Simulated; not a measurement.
The numbers below are computed, except where a source is named.
Coherent X-ray form factor from a spherical all-electron density. Level of theory: scalar-relativistic Kohn-Sham, revPBE, spin-polarised, spherical densities, finite nucleus; Fermi nuclear charge, rms radius of each element as measured or else 0.836 A^(1/3) + 0.57 fm (a radial shooting solver on a logarithmic mesh with Libxc functionals).

sin(theta)/lambda (1/angstrom)  f0 (electrons)
0.05                                   102.148
0.1                                     99.730
0.15                                    96.098
0.2                                     91.700
0.25                                    86.949
0.3                                     82.162
0.4                                     73.210
0.5                                     65.534
0.6                                     59.132
0.8                                     49.304
1                                       42.220
1.25                                    35.756
1.5                                     30.773
2                                       22.928

The species is in the configuration that NIST lists as its ground one. Which atom or ion scatters so?

Answer. The bohrium ion Bh4+, [Rn] 5f14 6d3. Extrapolating in s^2 from the first two rows gives f0(0) = 103.0, near the electron count 103; among species with that count, the fall with angle is slower the higher Z, and the table is that of Z = 107; from so few rows the species is fixed only to a neighbour or two.

Timing: the run behind this took 0.39 s of wall time on one thread (processor not recorded).
